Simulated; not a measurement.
Gas-phase electronic energies from the program, PBE0-D4/def2-TZVP geometries. CCSD(T)/CBS adds triple-zeta CCSD(T) − MP2 to the extrapolated MP2 energy (def2 sets, frozen cores). This one scheme is used for every species. Functionals use def2-TZVPP. One conformer a species, not always the lowest.

`OB(S)S` + `O[SiH2]C([SiH3])Cl` → `SB(S)Cl` + `O[SiH2]C(O)[SiH3]`  (redistribution)

CCSD(T)/CBS gives +20.1 kcal/mol.

(1) Another level gave +19.0 kcal/mol. Which?
A. MP2/def2-TZVPP
B. HF/def2-TZVPP
C. PBE/def2-TZVPP
D. r2SCAN/def2-TZVPP

Largest T1 diagnostic among the species: 0.013.

Results:

(1) D. r2SCAN 19.0, PBE 17.4, HF/def2-TZVPP 21.4, MP2/def2-TZVPP 20.0 kcal/mol.

From PBE to PBE0 (25 % exact exchange), in def2-TZVPP and without D4, ΔE moves by +1.1 kcal/mol. In def2-TZVPP, CCSD(T) changes the Hartree–Fock value by −1.7 kcal/mol (the triples alone add −0.3 kcal/mol) and MP2 changes it by −1.4 kcal/mol.

CCSD(T)/CBS has its own doubt, a few kJ/mol and more with outer-core shells, so smaller differences from it don't rank the levels.

Wall times of runs on species here: CCSD(T)/def2-TZVPP single point (4 runs), 2.2 s to 4.7 min each. They ran on 2 to 4 threads of various AMD EPYC, Arm Neoverse and Intel Xeon processors, plus one NVIDIA H100 GPU for one of the runs. Shared hosts and GPUs; development build.
